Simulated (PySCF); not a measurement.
# Which determinant of AtO⁺ lies lowest?

Unrestricted PBE0; basis At cc-pVDZ-PP with ECP60, O cc-pVDZ; scalar-relativistic core potentials; PySCF 2.14. Outer shells of the fragments: At+ 5d10 6s2 6p4; O 2s2 2p4.

Followed along the bond (rough minima from three points):

| 2Ms+1 | unpaired | ⟨S²⟩ at the start | R at minimum (Å) | Te (eV) |
| --- | --- | --- | --- | --- |
| 3 | π ↑↑ | 2.02 | 1.95 | 0.00 |
| 1 | π ↑↓ | 1.02 | 1.95 | 0.34 |
| 1 | none | 0.81 | 2.03 | 1.03 |
| 3 | π ↑↑ | 2.01 | 2.16 | 1.64 |
| 5 | σ ↑, π ↑↑↑ | 6.01 | none in the scan | ≤ 2.10 |

Solutions found at the starting distance of 2.125 Å, counted from the lowest of them; the search is not exhaustive and high or unbound solutions are not listed, so other states can lie among these:

```tsv
2Ms+1	unpaired	term	E (eV)	⟨S²⟩	⟨Lz²⟩	μ (D)
3	π ↑↑	³Σ⁻	0.00	2.02	0.00	-1.26
1	π ↑↓	mixed	0.32	1.02	2.01	-1.54
1	none	mixed	0.76	0.81	2.00	-1.62
3	π ↑↑	mixed	1.30	2.01	2.01	-1.44
3	σ ↑, π ↑	mixed	2.26	2.77	1.18	0.10
5	σ ↑, π ↑↑↑	⁵Π	2.30	6.01	1.00	-0.03
```

A term symbol is given only where ⟨S²⟩ and ⟨Lz²⟩ are close to those of a pure state; real π, δ and φ orbitals otherwise mix terms. A positive dipole points towards O; it is taken about the centre of mass and depends on that origin.

Spin–orbit coupling is left out, which matters for elements this heavy, above all for dissociation energies.

Run time: the PySCF run behind this (2 atoms in its input) needed 8.8 s (wall time) on one thread (processor not recorded).
